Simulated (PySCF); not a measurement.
W(H2S)(CO)5, C5H2O5SW (singlet state).
Geometry (PBE0-D3(BJ)/def2-SVP, Å), atoms numbered from 1 in this order:
```xyz
14
C5H2O5SW angstrom
W      0.110    0.004   -0.228
S      0.125    0.005    2.388
H     -0.811    0.915    2.746
H     -0.668   -1.031    2.749
C      0.154    0.011   -2.222
O      0.175    0.015   -3.372
C      2.174   -0.009   -0.208
O      3.319   -0.018   -0.230
C     -1.950    0.018   -0.267
O     -3.096    0.027   -0.303
C      0.127    2.066   -0.235
O      0.137    3.211   -0.257
C      0.097   -2.057   -0.247
O      0.088   -3.202   -0.271
```

Method used: PBE0-D3(BJ)/def2-SVP geometry optimisation, gas phase, def2 core potentials past Kr in PySCF 2.14.0.

(1) Which atoms are bound to W1, and at what distances?

(2) List the angles at W1.

(3) What is the shape at W1?

(4) What are the other bond lengths?

(5) Give some angles away from the centre.

## Answers

(1) 6 atoms: C5 1.994 Å, C9 2.060 Å, C13 2.062 Å, C11 2.062 Å, C7 2.065 Å, S2 2.616 Å. The nearest atom not counted as bound is O6, at 3.14 Å.

(2) 
```json
{"angle": "C7–W1–C9", "degrees": "179.4", "distance of the outer atoms (Å)": "4.13"}
{"angle": "C11–W1–C13", "degrees": "179.2", "distance of the outer atoms (Å)": "4.12"}
{"angle": "S2–W1–C5", "degrees": "178.4", "distance of the outer atoms (Å)": "4.61"}
{"angle": "S2–W1–C9", "degrees": "91.5", "distance of the outer atoms (Å)": "3.37"}
{"angle": "S2–W1–C13", "degrees": "90.6", "distance of the outer atoms (Å)": "3.35"}
{"angle": "S2–W1–C11", "degrees": "90.2", "distance of the outer atoms (Å)": "3.34"}
{"angle": "C5–W1–C9", "degrees": "90.2", "distance of the outer atoms (Å)": "2.87"}
{"angle": "C9–W1–C11", "degrees": "90.1", "distance of the outer atoms (Å)": "2.92"}
{"angle": "C9–W1–C13", "degrees": "90.0", "distance of the outer atoms (Å)": "2.91"}
{"angle": "C7–W1–C13", "degrees": "90.0", "distance of the outer atoms (Å)": "2.92"}
{"angle": "C7–W1–C11", "degrees": "89.9", "distance of the outer atoms (Å)": "2.92"}
{"angle": "C5–W1–C13", "degrees": "89.7", "distance of the outer atoms (Å)": "2.86"}
{"angle": "C5–W1–C11", "degrees": "89.6", "distance of the outer atoms (Å)": "2.86"}
{"angle": "C5–W1–C7", "degrees": "89.3", "distance of the outer atoms (Å)": "2.85"}
{"angle": "S2–W1–C7", "degrees": "89.1", "distance of the outer atoms (Å)": "3.31"}
```

(3) Octahedral: the three widest angles are 179.4°, 179.2° and 178.4°, the others run from 89.1° to 91.5°. The W–C distances aren't all alike: 1.994 to 2.065 Å.

(4) C5–O6 1.150 Å; C7–O8 and 3 like bonds 1.145 Å. (A selection.)

(5) W1–C5–O6 179.7°, W1–C7–O8 178.4°, W1–C9–O10 179.3°.

Point group: near Cs, missed by 0.17 Å at most; the miss may be what the optimiser left on a soft mode. Charge 0, singlet. Whether it is a minimum is left open (no frequencies).

Cost: the PBE0-D3(BJ)/def2-SVP geometry optimisation behind this (14 atoms in its input) needed 8.7 min of wall time on one thread of AMD EPYC, with a peak memory of 0.97 GiB. The host was shared with other jobs.
